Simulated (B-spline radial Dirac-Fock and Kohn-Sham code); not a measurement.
## Compton profile of Cf⁴⁺

System: californium as Cf⁴⁺, [Rn] 5f8, inside a Watson sphere of charge -4 and radius 1.8 Å (a model of the Madelung potential; inside it an electron's potential energy is raised by 32.0 eV).

Model: the impulse approximation on relativistic Hartree-Fock (Dirac-Fock) wave functions, averaged over the configuration. Program: a radial B-spline solver. pz is in atomic units of momentum; subshell profiles are per electron, for a selection of subshells; open shells are spread over both j values by their weights.

```
  pz   J total   J 3d3/2   J 4s1/2   J 4p3/2   J 6p3/2
   0     9.234    0.0224     0.103    0.0725     0.372
0.14     9.210    0.0224     0.103    0.0725     0.372
 0.2     9.183    0.0224     0.103    0.0725     0.372
0.29     9.123    0.0224     0.103    0.0725     0.370
0.41     9.002    0.0224     0.102    0.0725     0.364
0.58     8.742    0.0224     0.101    0.0725     0.344
0.83     8.189    0.0224    0.0994    0.0724     0.287
 1.2     7.217    0.0224    0.0951    0.0723     0.172
 1.7     6.141    0.0224    0.0874    0.0717    0.0581
 2.4     5.156    0.0224    0.0740    0.0697    0.0204
 3.4     3.895    0.0224    0.0533    0.0633    0.0170
 4.8     2.634    0.0224    0.0293    0.0481   0.00470
 6.9     1.860    0.0222    0.0132    0.0232   0.00202
 9.8     1.222    0.0214    0.0111   0.00714  0.000878
  14    0.6738    0.0184   0.00662   0.00543  0.000219
  20    0.3431    0.0118   0.00142   0.00246  0.000133
  28    0.1650   0.00503   0.00106  0.000469  2.23e-05
  40   0.06851   0.00115  0.000369  0.000359  1.46e-05
  57   0.02629  0.000157  4.62e-05  0.000161  6.84e-06
  82  0.009713  1.37e-05  3.27e-05  3.28e-05  1.39e-06
```

J(0) = 9.234. The 6p3/2 subshell gives the largest part, 16 %.

Mean momentum ⟨p⟩ by subshell (a.u.): 1s1/2 127, 2s1/2 44.8, 2p1/2 57.8, 2p3/2 44.5, 3s1/2 21.9, 3p1/2 26.1, 3p3/2 22.1, 3d3/2 26.5, 3d5/2 25.4, 4s1/2 11.8, 4p1/2 13.3, 4p3/2 11.7, 4d3/2 13.2, 4d5/2 12.7, 4f5/2 14.0, 4f7/2 13.8, 5s1/2 6.05, 5p1/2 6.53, 5p3/2 5.76, 5d3/2 5.91, 5d5/2 5.69, 5f5/2 4.80, 5f7/2 4.69, 6s1/2 2.63, 6p1/2 2.71, 6p3/2 2.30.

Values without a named source are computed, but for edge energies of neutral atoms, which are taken from tables.
